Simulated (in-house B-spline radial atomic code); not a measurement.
Whole-atom quantities along the 101-electron series, configuration [Rn] 5f14 6d1. Computed with a radial B-spline atomic code at the basis-set limit: non-relativistic Hartree-Fock, average of the configuration, point nuclei.

For ions that NIST doesn't list, the configuration is carried over from the isoelectronic series.

This level leaves out relativity, spin-orbit splitting included, which matters for heavy ions.

| ion | Z | E/Z² (Eh) | Σ<r²> (bohr²) | n(0)/Z³ (bohr⁻³) | Lamb diamagnetic shielding (ppm) | repulsion over attraction |
| --- | --- | --- | --- | --- | --- | --- |
| Db4+ | 105 | -3.1857 | 46.808 | 0.72487 | 14066.3 | 0.15577 |
| Sg5+ | 106 | -3.1969 | 43.466 | 0.7251 | 14238.6 | 0.1551 |
| Bh6+ | 107 | -3.2079 | 40.623 | 0.72533 | 14410.6 | 0.15441 |
| Hs7+ | 108 | -3.2188 | 38.153 | 0.72556 | 14582.4 | 0.1537 |
| Mt8+ | 109 | -3.2295 | 35.975 | 0.72578 | 14753.9 | 0.15297 |
| Ds9+ | 110 | -3.2402 | 34.032 | 0.72601 | 14925.3 | 0.15223 |
| Rg10+ | 111 | -3.2507 | 32.285 | 0.72623 | 15096.5 | 0.15148 |
| Cn11+ | 112 | -3.2611 | 30.702 | 0.72644 | 15267.6 | 0.15072 |
| Fl13+ | 114 | -3.2815 | 27.936 | 0.72687 | 15609.4 | 0.14919 |
| Mc14+ | 115 | -3.2916 | 26.718 | 0.72708 | 15780.1 | 0.14841 |
| Lv15+ | 116 | -3.3015 | 25.593 | 0.72728 | 15950.8 | 0.14764 |
| Ts16+ | 117 | -3.3113 | 24.55 | 0.72749 | 16121.3 | 0.14686 |
| Og17+ | 118 | -3.321 | 23.58 | 0.72769 | 16291.8 | 0.14608 |

**Question.** With what power of Z does the column «Σ<r²> (bohr²)» change over this range?

**Answer.** A fit of the logarithm of its size against log Z from Z = 105 to 118 has slope -5.78. Unscreened non-relativistic hydrogenic orbitals would give -2.

Timing: 13 timed runs behind this took 0.1 to 0.18 s of wall time each (median 0.15 s), on one thread (processor not recorded).
